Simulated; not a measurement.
The gradient vanishes at this geometry of C2H6Ge2.

```xyz
10

Ge     0.3118     1.0026     0.0125
C      1.6418    -0.3013    -0.4085
C      2.4442    -1.1626    -0.6689
Ge    -1.7969    -0.1561     0.4059
H      0.7785     1.7712     1.2607
H      0.2109     1.9781    -1.1728
H      3.1586    -1.9165    -0.8996
H     -2.2068    -0.9338    -0.8558
H     -1.6394    -1.1405     1.5767
H     -2.9026     0.8587     0.7500
```
Charge 0, spin multiplicity 1.

Problem. Minimum or saddle, according to B3LYP (VWN5)-D3(BJ)/def2-TZVP, restricted?

Solution. Minimum. Modes (cm⁻¹): 73, 76, 222, 252, 284, 343, 473, 507, 522, 692, 702, 712, 712, 802, 868, 882, 884, 2123, 2130, 2131, 2138, 2143, 2144, 3454. The finite-difference Hessian keeps the D3 coordination weights fixed. Another start of this set ends 12.6 kcal/mol lower at this level (bonds 1 C–C, 2 C–Ge, 3 C–H, 1 Ge–Ge, 3 Ge–H; C1).
